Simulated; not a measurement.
Results of a calculation; reference values are marked as such.
Ds I, configuration [Hg] 5f14 6p5.75 6d9 7s1 7d0.25 (fractional occupations, a model configuration). Level of theory: non-relativistic Kohn-Sham, exchange-only LDA, spin-unpolarised, spherical densities, point nucleus; relativity is left out, which matters for an element this heavy (a radial shooting solver on a logarithmic mesh with Libxc functionals).

Local quantities along the radius. ELF = 1/(1 + alpha^2) is the electron localisation function; alpha = (tau - tau_W)/tau_unif compares the Pauli kinetic energy density with that of the uniform gas; 4 pi r^2 rho is in e/bohr; r v_xc is r times the local exchange-correlation potential (hartree bohr).

| r (bohr) | ELF | alpha | 4 pi r^2 rho | r v_xc |
|---|---|---|---|---|
| 0.001843 | 0.999 | 0.03611 | 27.48 | -0.1567 |
| 0.00275 | 0.998 | 0.04729 | 50.14 | -0.2188 |
| 0.00407 | 0.995 | 0.07007 | 82.33 | -0.2942 |
| 0.006071 | 0.984 | 0.1265 | 119.0 | -0.3800 |
| 0.009057 | 0.921 | 0.2926 | 142.3 | -0.4609 |
| 0.0134 | 0.616 | 0.7902 | 139.7 | -0.5221 |
| 0.02 | 0.338 | 1.399 | 138.3 | -0.5946 |
| 0.02983 | 0.579 | 0.8535 | 181.1 | -0.7432 |
| 0.04415 | 0.675 | 0.6942 | 211.2 | -0.8915 |
| 0.06586 | 0.401 | 1.224 | 187.1 | -0.9784 |
| 0.09825 | 0.616 | 0.7897 | 213.2 | -1.167 |
| 0.1454 | 0.457 | 1.090 | 173.6 | -1.243 |
| 0.2169 | 0.586 | 0.8408 | 168.5 | -1.406 |
| 0.3236 | 0.513 | 0.9748 | 105.4 | -1.374 |
| 0.4789 | 0.506 | 0.9878 | 70.72 | -1.370 |
| 0.7145 | 0.591 | 0.8315 | 52.31 | -1.416 |
| 1.066 | 0.404 | 1.216 | 21.69 | -1.207 |
| 1.577 | 0.635 | 0.7588 | 11.81 | -1.123 |
| 2.353 | 0.321 | 1.456 | 3.530 | -0.8579 |
| 3.511 | 0.160 | 2.289 | 0.8018 | -0.5980 |
| 5.237 | 0.138 | 2.498 | 0.1342 | -0.3766 |
| 7.751 | 0.013 | 8.617 | 0.01076 | -0.1851 |
| 11.56 | 0.000 | 167.8 | 0.001497 | -0.1096 |
| 17.25 | 0.001 | 29.69 | 0.004821 | -0.1849 |
| 25.53 | 0.005 | 13.76 | 0.01031 | -0.2714 |
| 38.08 | 0.005 | 14.72 | 0.006239 | -0.2624 |
| 56.81 | 0.000 | 64.91 | 0.0004517 | -0.1249 |

On this mesh the ELF has minima near r = 0.020, 0.066, 0.18, 0.40, 0.87 bohr, which separate the shells, and maxima near 0.036 (0.69), 0.12 (0.63), 0.26 (0.71), 0.58 (0.71), 1.6 (0.63).

Time and hardware: the calculation behind this needed 0.19 s of wall time on one thread of Arm Neoverse V2. The host was shared, so the time is rough.
